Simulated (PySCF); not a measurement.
Isomers of C2H2ClF. Isolated molecules, 0 K electronic values unless said otherwise. Strings in code marks are SMILES.

The HOMO from two functionals at the same geometries (PBE0-D4/def2-TZVP), both in PySCF: PBE-D3(BJ)/def2-TZVP and B3LYP-D3(BJ)/def2-TZVP. B3LYP has the VWN-RPA correlation part, as in Gaussian. 

```csv
species,B3LYP-D3(BJ)/def2-TZVP (eV)
`C=C(F)Cl`,-7.43
`F/C=C/Cl`,-7.19
`C(/Cl)=C/F`,-7.21
```

### Question
What does PBE-D3(BJ)/def2-TZVP give for each?

### Answer

- `C=C(F)Cl`: -6.42
- `F/C=C/Cl`: -6.16
- `C(/Cl)=C/F`: -6.19
Over these rows, drawn at random from the members with no instability flagged (it was tested for open shells, ions and some series alone), PBE minus B3LYP-D3(BJ): mean +1.02 eV, from +1.01 eV to +1.03 eV.
